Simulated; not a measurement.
WC6S3O3⁻, that is fac-W(CS)3(CO)3 with one electron more. Total charge -1; doublet. Geometry PBE-D4/def2-SVP, that of the neutral singlet; atoms count from 1.

```xyz
13

W     0.065   -0.020   -0.010
C    -1.500   -1.246    0.435
S    -2.723   -2.156    0.775
C     1.661    1.286   -0.473
O     2.518    2.020   -0.726
C    -0.576    1.278    1.423
S    -1.105    2.270    2.508
C     0.685   -1.373   -1.511
O     0.997   -2.116   -2.340
C    -1.107    0.944   -1.369
S    -2.033    1.686   -2.385
C     1.246   -1.015    1.433
O     1.871   -1.557    2.241
```

In the def2 sets W takes a core potential; there is no spin–orbit coupling. The highest occupied level of the charge -1 doublet lies above zero (up to 0.03 eV). By energy differences its removal costs 1.32 eV (vertical, to the charge 0 singlet, at PBE0-D4/def2-TZVP); self-interaction error and the lack of diffuse functions both raise the level.

Question: Estimate the Mulliken populations from the PBE0/def2-TZVP orbitals of the program.

Answer: 
| atom | charge (e) | spin (α − β) | d electrons |
| --- | --- | --- | --- |
| W1 | 0.22 | -0.15 | 4.44 |
| C2 | -0.17 | 0.26 | – |
| S3 | -0.23 | 0.10 | – |
| C4 | 0.15 | 0.02 | – |
| O5 | -0.14 | 0.00 | – |
| C6 | -0.18 | 0.23 | – |
| S7 | -0.22 | 0.09 | – |
| C8 | 0.13 | 0.05 | – |
| O9 | -0.15 | 0.02 | – |
| C10 | -0.18 | 0.23 | – |
| S11 | -0.22 | 0.09 | – |
| C12 | 0.13 | 0.05 | – |
| O13 | -0.15 | 0.01 | – |
Mulliken values and Mayer orders depend strongly on the basis.

Question: Where does the spin sit?

Answer: Summed by element: W -0.15, C 0.84, S 0.28, O 0.03, of 1 unpaired in all. Largest on single atoms: C2 0.26, C10 0.23, C6 0.23.

Question: And the Mayer bond orders between bonded heavy atoms (over 0.3)?

Answer: W1–C2 1.09 (2.04 Å); W1–C4 0.90 (2.11 Å); W1–C6 1.08 (2.04 Å); W1–C8 0.92 (2.11 Å); W1–C10 1.08 (2.04 Å); W1–C12 0.92 (2.11 Å); C2–S3 2.02 (1.56 Å); C4–O5 2.23 (1.16 Å); C6–S7 2.02 (1.56 Å); C8–O9 2.22 (1.16 Å); C10–S11 2.02 (1.56 Å); C12–O13 2.22 (1.16 Å).
